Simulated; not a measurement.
The polonium ion Po+, 83 electrons, occupied as [Hg] 6p2.75 7p0.25 (fractional occupations, a model configuration).

All-electron calculation, scalar-relativistic Kohn-Sham, B86b exchange with PBE correlation, spin-polarised, spherical densities, point nucleus; open shells are filled with parallel spins first (spin-orbit coupling, left out, can overturn this in heavy ions). Program: a radial shooting solver on a logarithmic mesh with Libxc functionals.

Energy parts (eV):
part                       energy
total                  -603924.98
kinetic                 687853.78
electron-nucleus      -1510971.89
Hartree                 230187.65
exchange-correlation    -10994.52

Orbitals (lengths in bohr, moments of r in powers of bohr; <r^-3> diverges for s and p1/2):
orbital	occ.	eigenvalue (eV)	<r>	<r^-3>
1s up	1	-93307.66	0.01553	-
1s down	1	-93307.61	0.01553	-
2s up	1	-16847.92	0.06535	-
2s down	1	-16847.91	0.06535	-
2p up	3	-14367.69	0.05967	32590
2p down	3	-14367.66	0.05967	32590
3s up	1	-4096.424	0.1687	-
3s down	1	-4096.396	0.1687	-
3p up	3	-3390.574	0.1711	7632
3p down	3	-3390.542	0.1711	7632
3d up	5	-2693.973	0.1551	911.3
3d down	5	-2693.944	0.1551	911.3
4s up	1	-960.2787	0.3700	-
4s down	1	-960.2312	0.3700	-
4p up	3	-729.1434	0.3954	1903
4p down	3	-729.0929	0.3954	1903
4d up	5	-468.7268	0.4143	202.3
4d down	5	-468.6697	0.4143	202.3
4f up	7	-182.8908	0.4290	42.11
4f down	7	-182.8257	0.4290	42.12
5s up	1	-181.6889	0.8092	-
5s down	1	-181.5481	0.8092	-
5p up	3	-115.9620	0.9210	374.8
5p down	3	-115.8195	0.9203	375.0
5d up	5	-43.0581	1.176	27.37
5d down	5	-42.6850	1.166	27.75
6s up	1	-26.7794	2.015	-
6s down	1	-25.0389	1.993	-
6p up	2.75	-14.7076	2.576	39.33
6p down	0	-12.6702	2.588	39.97
6d up	0	-4.5104	4.689	1.244
7s up	0	-6.0278	5.169	-
7p up	0.25	-3.8602	6.914	5.286

The highest occupied level is 7p up at -3.860 eV. The configuration is held as typed, so some empty levels lie below it. Summed over all electrons, <r^2> = 72.99 bohr^2, which gives a Langevin (diamagnetic) susceptibility term of -57.8 x 10^-6 cm^3/mol. The density falls to 0.001 e/bohr^3 at r = 4.30 bohr. Spin moment in Bohr magnetons: 3.

Timing: the calculation behind this took 0.39 s (wall time) on one thread (processor not recorded).
